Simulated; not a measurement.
C44H42⁻, a nanocrystal cut from cubic diamond. The state is a doublet with charge -1. Geometry r2SCAN-D4/def2-SVP, that of the neutral singlet.

```xyz
86

C    -0.794   -1.961   -2.973
C    -2.349    0.036   -2.793
C    -1.469   -1.079   -0.714
C     0.025    0.349   -3.633
C    -0.583   -2.163    1.374
C     0.082   -3.052   -0.902
C     0.909   -0.766   -1.556
C     1.787   -1.851    0.535
C    -2.112   -0.200    1.552
C    -3.002    0.910   -0.544
C    -0.649    1.234   -1.375
C    -1.294    2.106    0.894
C    -1.232   -1.289    3.644
C     1.125   -0.966    2.819
C    -0.405    0.999    2.997
C     0.241    0.122    0.728
C     2.592    0.419   -0.112
C     1.040    2.413    0.068
C     1.930    1.306    2.171
C     1.707    1.529   -2.210
C     3.479   -0.669    1.978
C     0.393    3.294    2.336
C    -0.393   -3.294   -2.337
C    -3.479    0.669   -1.978
C    -1.039   -2.413   -0.068
C    -2.592   -0.419    0.112
C    -1.707   -1.529    2.210
C    -1.930   -1.306   -2.171
C     0.405   -0.999   -2.997
C    -1.125    0.966   -2.819
C    -0.241   -0.122   -0.728
C     1.232    1.289   -3.644
C     0.649   -1.234    1.375
C     1.294   -2.106   -0.894
C     2.112    0.200   -1.552
C     3.002   -0.910    0.544
C    -0.909    0.766    1.556
C    -1.787    1.851   -0.535
C     0.583    2.163   -1.374
C    -0.082    3.052    0.902
C    -0.025   -0.349    3.633
C     2.349   -0.036    2.793
C     0.794    1.961    2.973
C     1.469    1.079    0.714
H    -1.139   -2.129   -4.011
H    -2.688   -0.140   -3.831
H    -0.324    0.171   -4.668
H    -0.289   -3.129    1.833
H     0.374   -4.012   -0.435
H     2.072   -2.818    0.997
H    -2.930    0.263    2.140
H    -3.814    1.368    0.053
H    -2.115    2.560    1.484
H    -0.959   -2.249    4.119
H    -2.048   -0.851    4.246
H     1.413   -1.935    3.274
H    -1.229    1.458    3.581
H     3.464    1.104   -0.122
H     1.917    3.091    0.058
H     2.805    1.988    2.154
H     2.580    2.209   -2.210
H     3.789   -1.624    2.439
H     4.363   -0.007    1.977
H    -0.410    3.769    2.927
H     1.253    3.988    2.339
H    -1.252   -3.988   -2.339
H     0.411   -3.769   -2.927
H    -4.363    0.007   -1.977
H    -3.789    1.625   -2.439
H    -1.917   -3.091   -0.058
H    -3.464   -1.104    0.122
H    -2.580   -2.209    2.210
H    -2.805   -1.989   -2.154
H     1.229   -1.458   -3.581
H    -1.413    1.935   -3.274
H     2.048    0.850   -4.246
H     0.959    2.249   -4.119
H     2.115   -2.560   -1.484
H     2.930   -0.263   -2.140
H     3.814   -1.368   -0.052
H    -2.072    2.818   -0.997
H     0.289    3.129   -1.833
H    -0.374    4.011    0.435
H     0.324   -0.171    4.668
H     2.688    0.140    3.831
H     1.139    2.129    4.011
```

Single mean-field runs in def2-SVP are fitted with def2-universal-jkfit. At PBE-D4/def2-SVP, PBE0-D4/def2-SVP the highest occupied level of the charge -1 doublet lies above zero (up to 2.97 eV). By energy differences it is unbound by 1.91 eV (vertical, to the charge 0 singlet, at PBE0-D4/def2-SVP) and held by the finite basis.

(1) Estimate the α-spin orbital energies around the gap (eV) with PBE-D4/def2-SVP, PBE0-D4/def2-SVP.

Answers

(1) 
| orbital | PBE-D4/def2-SVP | PBE0-D4/def2-SVP |
| --- | --- | --- |
| HOMO−5 | -3.00 | -4.21 |
| HOMO−4 | -3.00 | -4.21 |
| HOMO−3 | -2.57 | -3.71 |
| HOMO−2 | -2.57 | -3.71 |
| HOMO−1 | -2.38 | -3.52 |
| HOMO | 2.84 | 2.97 |
| LUMO | 3.31 | 4.01 |
| LUMO+1 | 3.54 | 4.26 |
| LUMO+2 | 3.55 | 4.27 |
| LUMO+3 | 3.94 | 4.77 |
| LUMO+4 | 3.94 | 4.77 |
| LUMO+5 | 4.07 | 4.88 |
| β HOMO | -2.36 | -3.49 |
| β LUMO | 2.91 | 3.76 |

Wall time of the runs with 86 atoms in the input: PBE-D4/def2-SVP single point, 8.6 s; PBE0-D4/def2-SVP single point, 11 s. They ran on one NVIDIA H100 GPU, with 4 threads of AMD EPYC 7R13. Launch command: `dft run in.yaml --threads 4 --pin off --events-out ev --progress --plain --max-ram 46080MiB --backend cuda --devices 0, --max-vram 37GiB`. Each time covers all that its run computed. The hosts and some GPUs were shared, and the program was a development build.
